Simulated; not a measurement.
Input (RI-MP2/aug-cc-pVTZ):
A basis named .json is the Basis Set Exchange file of that set.

Input:
```yaml
crystal:
  periodic: [false, false, false]
  atoms:
    - {symbol: C, position_ang: [-1.81218320, -0.07437759, 0.06289324]}
    - {symbol: C, position_ang: [-0.69933297, -1.06281464, 0.05701123]}
    - {symbol: C, position_ang: [0.60559246, -0.77883360, 0.00442750]}
    - {symbol: C, position_ang: [1.11177589, 0.55096639, -0.05458415]}
    - {symbol: N, position_ang: [1.53455686, 1.62270152, -0.10263921]}
    - {symbol: H, position_ang: [-1.44971488, 0.95155968, 0.01830297]}
    - {symbol: H, position_ang: [-2.47816369, -0.24824584, -0.78690246]}
    - {symbol: H, position_ang: [-2.41965627, -0.19279634, 0.96448427]}
    - {symbol: H, position_ang: [-0.97615882, -2.11104047, 0.09944615]}
    - {symbol: H, position_ang: [1.34668257, -1.56803100, 0.00465665]}
basis:
  gaussian:
    orbitals: aug-cc-pVTZ
    fitting: {mean_field: def2-universal-jkfit, correlation: aug-cc-pVTZ-RIFIT.json}
magnetization: {spin_polarized: false}
correlation: {method: mp2, electrons: outside_noble_gas}
```

Output:

```
Functional definition: HF
integrals: 0.46 GiB planned
467 factors; integrals over basis functions are off by at most 9.3e-1 eV
mean field: 1.05 GiB planned
mean field evaluation 1: about -5680.0677 eV, gradient 3.8e1 eV
mean field evaluation 2: about -5683.0613 eV, gradient 2.1e1 eV
mean field evaluation 4: about -5683.9777 eV, gradient 2.3e0 eV
mean field evaluation 8: about -5683.9923 eV, gradient 1.4e-6 eV
mean field -5683.99230708 eV, -208.8828645370 hartree, gradient 1.4e-6 eV, S^2 0.000000; 0 other end points of the search recorded, 0 dependent functions left out; unrestricted orbitals would lower it
5 core orbitals not correlated
760 factors; their error is unknown
reference -5683.99230708 eV, -208.8828645370 hartree; 13, 13 occupied and 327, 327 virtual orbitals, 760 factors
second order -22.92987697 eV of doubles, -0.00000000 eV of singles
Total energy: -5706.92218405 eV, -209.7255219731 hartree
```
